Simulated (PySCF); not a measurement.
C5H6O2.

```xyz
13

C     -0.7596    -2.7089     0.0000
C     -0.0676    -1.7190     0.0000
C      0.8078    -0.5314     0.0000
O      0.5248     0.4029     1.0282
C      0.2618     1.3564     0.0000
C     -1.1459     1.8926     0.0000
O      0.5248     0.4029    -1.0282
H     -1.3829    -3.5868     0.0000
H      1.8687    -0.8505     0.0000
H      1.0149     2.1695     0.0000
H     -1.3080     2.5130    -0.8947
H     -1.3080     2.5130     0.8947
H     -1.8610     1.0575     0.0000
```

Coordinates come from a ωB97X-D3(BJ)/def2-SVP optimisation. The structure was generated by enumeration; whether it is a known compound was not checked.

Level of theory: PBE/pcSseg-1 (PySCF). Non-relativistic, no solvent.

Computed absolute GIAO shielding of each atom: isotropic value and principal components (ppm):
```
atom  σ(iso)    σ11    σ22    σ33   span
----  ------  -----  -----  -----  -----
C1      99.6   33.8   42.0  223.0  189.2
C2      95.8   -6.2    0.3  293.2  299.5
C3      76.8   54.0   69.4  107.1   53.1
O4     223.5  133.4  218.4  318.7  185.4
C5      62.2   28.9   60.2   97.6   68.7
C6     152.7  140.2  140.9  177.1   36.9
O7     223.5  133.4  218.4  318.7  185.4
H8      28.7   24.6   24.7   36.7   12.2
H9      24.6   21.1   25.0   27.7    6.6
H10     24.8   22.1   25.0   27.3    5.1
H11     29.8   26.9   27.3   35.1    8.1
H12     29.8   26.9   27.3   35.1    8.1
H13     29.3   26.1   29.1   32.7    6.6
```
